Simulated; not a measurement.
The numbers below are computed, except where a source is named.
Fm, configuration [Rn] 5f12 6d1 7s1 (not the ground configuration).

Level of theory: scalar-relativistic Kohn-Sham, PBE, spin-polarised, spherical densities, finite nucleus; open shells are filled with parallel spins first (spin-orbit coupling, left out, can overturn this in heavy ions); Fermi nuclear charge, rms radius 5.89 fm (estimated from 0.836 A^(1/3) + 0.57 fm) (a radial shooting solver on a logarithmic mesh with Libxc functionals).

Energy parts (eV):
total: -944035.05
kinetic: 1153398.57
electron-nucleus: -2429829.30
Hartree: 347374.29
exchange-correlation: -14978.62

Orbitals (lengths in bohr, moments of r in powers of bohr; <r^-3> diverges for s and p1/2):
| orbital | occ. | eigenvalue (eV) | <r^4> | <r> | <r^2> | <r^-3> |
|---|---|---|---|---|---|---|
| 1s up | 1 | -142559.1 | 1.239e-07 | 0.01200 | 0.0002050 | - |
| 1s down | 1 | -142559.1 | 1.239e-07 | 0.01200 | 0.0002050 | - |
| 2s up | 1 | -27547.81 | 0.00001623 | 0.05032 | 0.003027 | - |
| 2s down | 1 | -27547.80 | 0.00001623 | 0.05032 | 0.003026 | - |
| 2p up | 3 | -22145.81 | 0.00001624 | 0.04811 | 0.002844 | 68330 |
| 2p down | 3 | -22145.79 | 0.00001624 | 0.04811 | 0.002844 | 68330 |
| 3s up | 1 | -7135.132 | 0.0005708 | 0.1301 | 0.01943 | - |
| 3s down | 1 | -7134.854 | 0.0005708 | 0.1301 | 0.01943 | - |
| 3p up | 3 | -5663.572 | 0.0007308 | 0.1364 | 0.02161 | 17130 |
| 3p down | 3 | -5663.274 | 0.0007308 | 0.1364 | 0.02161 | 17130 |
| 3d up | 5 | -4546.496 | 0.0005719 | 0.1247 | 0.01814 | 1750 |
| 3d down | 5 | -4546.258 | 0.0005718 | 0.1246 | 0.01814 | 1750 |
| 4s up | 1 | -1901.540 | 0.01106 | 0.2794 | 0.08807 | - |
| 4s down | 1 | -1901.358 | 0.01106 | 0.2794 | 0.08808 | - |
| 4p up | 3 | -1422.463 | 0.01610 | 0.3047 | 0.1054 | 4707 |
| 4p down | 3 | -1422.312 | 0.01609 | 0.3047 | 0.1054 | 4707 |
| 4d up | 5 | -996.8498 | 0.01977 | 0.3149 | 0.1139 | 445.5 |
| 4d down | 5 | -996.6797 | 0.01976 | 0.3149 | 0.1139 | 445.4 |
| 4f up | 7 | -566.4581 | 0.02008 | 0.3047 | 0.1078 | 102.8 |
| 4f down | 7 | -566.1887 | 0.02006 | 0.3046 | 0.1077 | 102.8 |
| 5s up | 1 | -436.0070 | 0.1801 | 0.5670 | 0.3594 | - |
| 5s down | 1 | -435.1775 | 0.1797 | 0.5667 | 0.3589 | - |
| 5p up | 3 | -282.5202 | 0.3067 | 0.6435 | 0.4646 | 1213 |
| 5p down | 3 | -281.4701 | 0.3060 | 0.6430 | 0.4640 | 1216 |
| 5d up | 5 | -136.9572 | 0.5920 | 0.7434 | 0.6275 | 96.39 |
| 5d down | 5 | -135.7459 | 0.5911 | 0.7429 | 0.6268 | 96.63 |
| 5f up | 7 | -5.4094 | 6.696 | 1.124 | 1.596 | 11.31 |
| 5f down | 5 | -4.1691 | 6.760 | 1.127 | 1.604 | 11.29 |
| 6s up | 1 | -60.1142 | 4.481 | 1.253 | 1.756 | - |
| 6s down | 1 | -58.9712 | 4.498 | 1.254 | 1.760 | - |
| 6p up | 3 | -25.2327 | 13.56 | 1.613 | 2.950 | 174.4 |
| 6p down | 3 | -24.2108 | 13.49 | 1.613 | 2.945 | 173.8 |
| 6d up | 1 | -0.9569 | 1322 | 4.140 | 22.45 | 2.455 |
| 7s up | 1 | -4.5551 | 442.5 | 3.812 | 16.56 | - |
| 7s down | 0 | -3.3238 | 433.8 | 3.786 | 16.34 | - |

The highest occupied level is 6d up at -0.957 eV. The configuration is held as typed, so some empty levels lie below it. The electron density at the nucleus is 1.368e+07 e/bohr^3 (large components only).

Timing: the calculation behind this needed 0.45 s (wall time) on one thread (processor not recorded).
